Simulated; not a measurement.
Consider the ligand exchange at a B–C bond: `BC(C)(F)Cl` + `CB[SiH2]S` → `BS[SiH2]BC` + `CC(F)Cl`.

Isolated molecules relaxed with PBE0-D4/def2-TZVP; ΔE leaves out vibrations. CCSD(T)/CBS adds triple-zeta CCSD(T) − MP2 to the extrapolated MP2 energy (def2 sets, frozen cores). DFT in def2-TZVPP. B3LYP here is the variant with VWN-RPA as its local correlation; programs differ in this. Each species was taken in one conformer, which may not be the lowest. Close contacts that the SMILES don't draw, and that count in the energies: Cl···B 2.08 Å in `BC(C)(F)Cl`.

`BC(C)(F)Cl`:

Z-matrix (Å, degrees):
```
B
Cl 1 2.083
C 1 1.553 2 62.8
H 1 1.193 2 107.1 3 -113.0
H 1 1.191 2 108.2 3 112.9
C 3 1.487 1 127.0 2 -101.2
F 3 1.338 1 119.0 2 100.6
H 6 1.094 3 107.2 1 -90.9
H 6 1.088 3 110.6 1 27.5
H 6 1.091 3 111.5 1 150.5
```

`CB[SiH2]S`:

Z-matrix (Å, degrees):
```
C
B 1 1.547
H 1 1.092 2 114.7
H 1 1.106 2 102.9 3 -113.9
H 1 1.091 2 116.2 3 130.8
Si 2 2.016 1 124.3 3 -153.4
H 2 1.201 1 119.2 3 30.3
S 6 2.149 2 108.6 1 1.6
H 6 1.492 2 110.1 1 122.4
H 6 1.492 2 111.0 1 -119.7
H 8 1.343 6 95.9 2 179.7
```

`BS[SiH2]BC`:

```xyz
13

B     2.336    0.476    0.342
S     1.854   -1.143    0.875
Si   -0.255   -0.824    1.327
B    -1.004   -0.693   -0.532
C    -1.313    0.643   -1.253
H     3.471    0.613    0.004
H     1.564    1.388    0.327
H    -0.681   -2.019    2.104
H    -0.372    0.379    2.194
H    -1.177   -1.730   -1.112
H    -1.153    0.622   -2.333
H    -2.405    0.749   -1.120
H    -0.865    1.539   -0.821
```

`CC(F)Cl`:

```xyz
8

C     0.235   -0.351    0.688
C    -0.077    0.288   -0.632
F     0.240    1.613   -0.598
Cl   -1.808    0.133   -1.028
H    -0.002   -1.414    0.657
H     1.299   -0.228    0.902
H    -0.348    0.122    1.479
H     0.460   -0.163   -1.468
```

(1) Is it downhill or uphill in electronic energy at CCSD(T)/CBS, and by how much? (Best estimate.)

(2) What do these levels give: PBE-D4, r2SCAN-D4, B3LYP-D4, ωB97X-V, B2PLYP, r2SCAN, B3LYP, MP2/def2-TZVPP, CCSD/def2-TZVPP, SCS-MP2/def2-QZVPP, MP2/CBS(def2), CCSD/CBS(def2)? (Estimate.)

Largest T1 diagnostic among the species: 0.014.

## Answers

(1) The calculation gave: Downhill: ΔE = -82.2 kJ/mol.

(2) The calculation gave: PBE-D4 -69.8, r2SCAN-D4 -71.6, B3LYP-D4 -79.0, ωB97X-V -79.3, B2PLYP -81.2, r2SCAN -71.3, B3LYP -78.7, MP2/def2-TZVPP -83.5, CCSD/def2-TZVPP -84.5, SCS-MP2/def2-QZVPP -86.8, MP2/CBS(def2) -84.1, CCSD/CBS(def2) -85.2 kJ/mol.

In def2-TZVPP, CCSD(T) changes the Hartree–Fock value by +15.5 kJ/mol (the triples alone add +3.0 kJ/mol) and MP2 changes it by +13.6 kJ/mol. From PBE to PBE0 (25 % exact exchange), in def2-TZVPP and without D4, ΔE moves by −5.3 kJ/mol.

Wall-clock times of runs on species here (8 to 13 atoms): PBE-D4/def2-TZVPP single point (4 runs), 2 to 5.5 s each; B3LYP-D4/def2-TZVPP single point (4 runs), 3.2 to 11 s each; r2SCAN-D4/def2-TZVPP single point (4 runs), 3.5 to 10 s each; MP2/def2-QZVPP single point (4 runs), 16 to 50 s each; PBE0-D4/def2-TZVP relaxation (4 runs), 17 s to 2 min each; CCSD(T)/def2-TZVPP single point (4 runs), 43 s to 6 min each. They ran on 2 to 4 threads of Arm Neoverse N1 or Arm Neoverse V2 (where recorded). Some hosts were shared with other jobs. The program was a development build.
